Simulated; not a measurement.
Reaction (substitution at a C–Si bond): `[BH2][GeH2][SiH2]C` + `C#CC(=O)O` → `C#CC(=O)OC` + `[BH2][GeH2][SiH3]`

Computed with an electronic-structure code on PBE0-D4/def2-TZVP structures; ΔE is electronic, products minus reactants. CCSD(T)/CBS is the MP2 limit (def2-TZVPP, def2-QZVPP) plus CCSD(T) − MP2 in def2-TZVPP, frozen cores. DFT in def2-TZVPP. HSE06 is defined as in plane-wave codes. For Ge outer-core shells are correlated without core-valence functions, which leaves a few kJ/mol of doubt a bond. Scalar relativity is left out up to krypton. One conformer a species, not always the lowest.

Q: Is it downhill or uphill in electronic energy at CCSD(T)/CBS, and by how much? (An estimate is asked.)

A: the program gave: Uphill: ΔE = +79.9 kJ/mol.

Q: What do these levels give: BLYP-D4, r2SCAN-D4, HSE06-D4, BLYP, RPA@PBE/def2-TZVPP, CCSD/def2-SVP? (Best estimate.)

A: the program gave: BLYP-D4 73.3, r2SCAN-D4 80.0, HSE06-D4 81.6, BLYP 71.0, RPA@PBE/def2-TZVPP 68.9, CCSD/def2-SVP 64.8 kJ/mol.

Largest T1 diagnostic among the species: 0.016.

Leaving LDA and LC-ωPBE aside and taking each functional with its dispersion term where it has one, the values, not all of them listed here, spread over 8.5 kJ/mol, from CAM-B3LYP-D4 to PBE-QIDH. At CCSD(T), def2-SVP lies −15.5 kJ/mol from the extrapolated value and def2-TZVPP −3.0 kJ/mol. In def2-TZVPP, CCSD(T) changes the Hartree–Fock value by +11.3 kJ/mol (the triples alone add +0.3 kJ/mol) and MP2 changes it by +18.0 kJ/mol.

Wall times of runs on species here (7 to 13 atoms): BLYP-D4/def2-TZVPP single point (4 runs), 1 to 3.2 s each; CAM-B3LYP-D4/def2-TZVPP single point (4 runs), 1.7 to 6 s each; CCSD(T)/def2-SVP single point (4 runs), 2.4 to 5.5 s each; PBE0-D4/def2-TZVP vibrational analysis (4 runs), 58 s to 3 min each. They ran on 2 to 4 threads of various Intel Xeon processors (where recorded). Some hosts were shared, and the program was a development build.
